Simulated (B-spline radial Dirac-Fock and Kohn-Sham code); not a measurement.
## Lr²⁺: non-radiative channels of the 3s vacancy

System: lawrencium as Lr²⁺ in the configuration 1s2 2s2 2p6 3s2 3p6 3d10 4s2 4p6 4d10 4f14 5s2 5p6 5d10 5f14 6s2 6p6 7s1.

These are calculated numbers from a radial B-spline solver; the model is independent-particle radiative and Coulomb Auger rates from relativistic LDA hole-state orbitals, with Dirac-Fock energies. Kinetic energies are configuration averages from the vacuum level; the two-hole energies are estimated from single-hole states.

```csv
transition,kinetic energy (eV),width (meV),share (%)
M1-M3N2,12.14,1030,4.9
M1-M2O3,92.55,416,2.0
M1-M2O4,227.2,247,1.2
M1-M2O5,245.0,305,1.4
M1-M3N3,467.8,503,2.4
M1-M4N1,491.5,565,2.7
M1-M5N1,790.9,749,3.5
M1-M3N5,875.5,565,2.7
M1-M4N3,1157.0,263,1.2
M1-M3N6,1309.2,4270,20.2
M1-M3N7,1332.5,4990,23.6
M1-M5N3,1456.7,280,1.3
M1-M3O1,1493.8,230,1.1
M1-M4N5,1565.4,199,0.9
M1-M3O2,1584.6,249,1.2
M1-M5N4,1784.9,237,1.1
M1-M5N5,1866.2,305,1.4
M1-M4N6,2003.2,211,1.0
M1-M3O6,2010.3,418,2.0
M1-M3O7,2013.3,472,2.2
M1-M4N7,2023.0,211,1.0
M1-M5N6,2299.4,274,1.3
M1-M5N7,2323.9,381,1.8
M1-N1N5,4569.7,218,1.0
```

Coster-Kronig rates are the weakest part of this model and often come out 1.5 to 2.5 times too large. The listed channels hold 83 % of the non-radiative rate. Summed by principal shells, of 21.2 eV in all: MMN 73.2 %, MMO 15.9 %, MNN 6.5 %, MNO 2.2 %, MMP 1.7 %, MNP 0.2 %.
